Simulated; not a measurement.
No+, configuration [Rn] 5f14 7s1. Method: Dirac Kohn-Sham, PBEsol, spin-unpolarised, spherical densities, point nucleus; speed of light set to 685.18 atomic units (5 times the physical value, a model run); computed with a radial shooting solver on a logarithmic mesh with Libxc functionals.

Spin-orbit splittings of the eigenvalues, e(l+1/2) - e(l-1/2), with zeta = 2 splitting/(2l+1) and mean radii in bohr:

\begin{tabular}{lrrrrr}
shell & occ. & splitting (eV) & zeta (eV) & <r> j=l-1/2 & <r> j=l+1/2 \\ \hline
2p & 6 & 171.2 & 114.1 & 0.05153 & 0.05193 \\
3p & 6 & 39.60 & 26.40 & 0.1433 & 0.1440 \\
3d & 10 & 11.11 & 4.445 & 0.1242 & 0.1244 \\
4p & 6 & 10.75 & 7.164 & 0.3157 & 0.3170 \\
4d & 10 & 2.794 & 1.118 & 0.3097 & 0.3101 \\
4f & 14 & 0.8780 & 0.2509 & 0.2906 & 0.2908 \\
5p & 6 & 2.785 & 1.857 & 0.6605 & 0.6632 \\
5d & 10 & 0.6166 & 0.2467 & 0.7204 & 0.7215 \\
5f & 14 & 0.1092 & 0.03119 & 0.9728 & 0.9741 \\
6p & 6 & 0.3736 & 0.2491 & 1.673 & 1.683 \\
6d & 0 & 0.02955 & 0.01182 & 2.790 & 2.798 \\
7p & 0 & 0.03130 & 0.02087 & 5.027 & 5.050 \\
\end{tabular}

The run behind this took 0.22 s (wall time) on one thread (processor not recorded).
